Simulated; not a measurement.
System: C4H8N, charge -1, multiplicity 1. It need not be the lowest isomer of its formula. Whether it binds its extra electron was not tested at this geometry. 
Geometry from a B3LYP-D3(BJ)/def2-TZVP optimisation:
```
C
N 1 1.3903
H 2 1.0232 1 108.32
H 1 1.1215 2 116.96 3 -34.19
C 1 1.5641 4 106.50 2 132.18
H 5 1.0936 1 107.42 4 -162.99
H 5 1.0959 6 108.99 1 -128.84
C 5 1.5461 6 111.56 7 -132.97
H 8 1.0945 5 111.75 6 157.15
H 8 1.0953 9 107.80 5 130.67
C 8 1.5427 9 111.92 10 131.43
H 11 1.0932 8 112.14 9 -157.36
H 11 1.0978 12 109.73 8 -133.43
```
Charge -1, spin multiplicity 1.

Basis-set convergence of Hartree-Fock and MP2 correlation energies (hartree) with the program. Cores are frozen in the correlated levels unless marked. Spin-orbit coupling is left out. No relativistic terms. This anion needs diffuse functions, which these sets lack.

| basis | functions | E(HF) | E(corr, MP2) |
|---|---|---|---|
| cc-pVDZ | 110 | -210.45901 | -0.74844 |
| cc-pVTZ | 262 | ? | ? |

Q: What belongs in the gaps?

A: 
- cc-pVTZ, E(HF): -210.52810
- cc-pVTZ, E(corr, MP2): -0.92068
